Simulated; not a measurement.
Reactions of H₆S₂SiSn (`S[SiH2][SnH2][SH]`).

Calculated with an electronic-structure code (gas phase, PBE0-D4/def2-TZVP geometries, no zero-point term in ΔE). CBS: MP2 limit from def2 TZ/QZ plus the TZ coupled-cluster correction, frozen cores. This one scheme is used for every species, atoms too. For atomizations the MP2-based limit and the directly extrapolated one differ by several kJ/mol either way, and by 10 to 25 for some Ge, Se and Sn compounds, so smaller differences from it don't rank the levels. Functionals use def2-TZVPP. No spin–orbit coupling; open shells (•) take unrestricted orbitals. Spin–orbit coupling would lower the free atoms: a little for S, Si; strongly for Sn. def2 core potentials past Kr. Bonds to Se, Sn, Te are less sure, by a few kJ/mol each and by 10 to 20 or more in all where they break to atoms, as the def2 sets lack core-valence functions. Scalar relativity is left out up to krypton. Each species was taken in one conformer, which may not be the lowest.

```csv
reaction,MP2/CBS(def2) (kJ/mol),r2SCAN-D4 (kJ/mol),PBE0-D4 (kJ/mol),ωB97M-V (kJ/mol)
`S[SiH2][SnH2][SH]` + H₂Te → `S[SiH2][TeH]` + `[SH][SnH3]`,-30,-26,-24,-27
`S[SiH2][SnH2][SH]` + H₂Se → `[SH][SnH2][SeH]` + `[SiH3]S`,-51,-45,-40,-47
`S[SiH2][SnH2][SH]` + CH₄ → `C[SiH2][SnH2][SH]` + H₂S,72,69,69,64
`S[SiH2][SnH2][SH]` + H₂S → `S[SiH2]S` + `[SH][SnH3]`,-21,-25,-20,-28
`S[SiH2][SnH2][SH]` + CH₄ → `[CH3][SnH2][SiH2]S` + H₂S,93,95,94,89
`S[SiH2][SnH2][SH]` + PH₃ → `[PH2][SnH2][SH]` + `[SiH3]S`,-5,-3,0,-5
`S[SiH2][SnH2][SH]` + H₂ → `[SH][SnH3]` + `[SiH3]S`,31,20,23,11
`S[SiH2][SnH2][SH]` + H₂S → `[SH][SnH2][SH]` + `[SiH3]S`,-29,-28,-21,-30
`S[SiH2][SnH2][SH]` + `[NH2][AlH2]` → `[NH2][AlH][SiH2]S` + `[SH][SnH3]`,44,27,27,31
`S[SiH2][SnH2][SH]` → 6 H• + 2 S• + Si• + Sn•,2698,2707,2677,2713
```

(1) Give the CCSD(T)/CBS values in the same order. (An estimate is asked.)

Largest T1 diagnostic: 0.013, for PH₃.

Results:

(1) Computed: -26, -48, 66, -21, 88, -4, 21, -28, 33, 2723 kJ/mol.

Wall times of runs on species here (2 to 12 atoms): PBE0-D4/def2-TZVPP single point (18 runs), 0.05 to 4.6 s each; r2SCAN-D4/def2-TZVPP single point (18 runs), 0.2 to 7 s each; B97M-V/def2-TZVPP single point (16 runs), 0.15 to 11 s each; PBE0-D4/def2-TZVP relaxation (18 runs), 0.15 s to 1.7 min each; CCSD(T)/def2-TZVPP single point (18 runs), 0.1 s to 5.4 min each; PBE0-D4/def2-TZVP vibrational analysis (16 runs), 0.15 s to 2.7 min each. They ran on 2 to 4 threads of various AMD EPYC, Arm Neoverse and Intel Xeon processors (where recorded). Some hosts were shared with other jobs. The program was a development build.
